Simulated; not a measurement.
Compare A (`F[SiH](F)C[SiH3]`) with its isomer B (`F[SiH2]C(F)[SiH3]`).

Gas-phase electronic energies from the program, PBE0-D4/def2-TZVP geometries. CBS: MP2 limit from def2 TZ/QZ plus the TZ coupled-cluster correction, frozen cores. DFT in def2-TZVPP. B3LYP here is the variant with VWN-RPA as its local correlation; programs differ in this. Each species was taken in one conformer, which may not be the lowest.

Question: Which is lower in electronic energy at CCSD(T)/CBS, and by how much? (Best estimate.)

Answer: The calculation gave: A, by 71.5 kcal/mol.

Question: Give E(B) − E(A) in kcal/mol with MP2/def2-TZVPP, CCSD/def2-TZVPP, ωB97M-V, B3LYP-D4, B2PLYP, CCSD(T)/def2-TZVPP, PBE-D4. (Estimate.)

Answer: Computed: MP2/def2-TZVPP 74.2, CCSD/def2-TZVPP 71.3, ωB97M-V 69.7, B3LYP-D4 68.0, B2PLYP 70.2, CCSD(T)/def2-TZVPP 71.0, PBE-D4 65.9. None reverses the order clearly.

Largest T1 diagnostic: 0.012.

From PBE to PBE0 (25 % exact exchange), in def2-TZVPP and without D4, E(B) − E(A) moves by +2.8 kcal/mol.

Wall times of runs on species here (11 atoms): PBE-D4/def2-TZVPP single point (2 runs), 2.6 to 2.7 s each; CCSD(T)/def2-TZVPP single point (2 runs), 3 to 3.3 min each. They ran on 4 threads of Arm Neoverse V1. The hosts were shared with other jobs. The program was a development build.
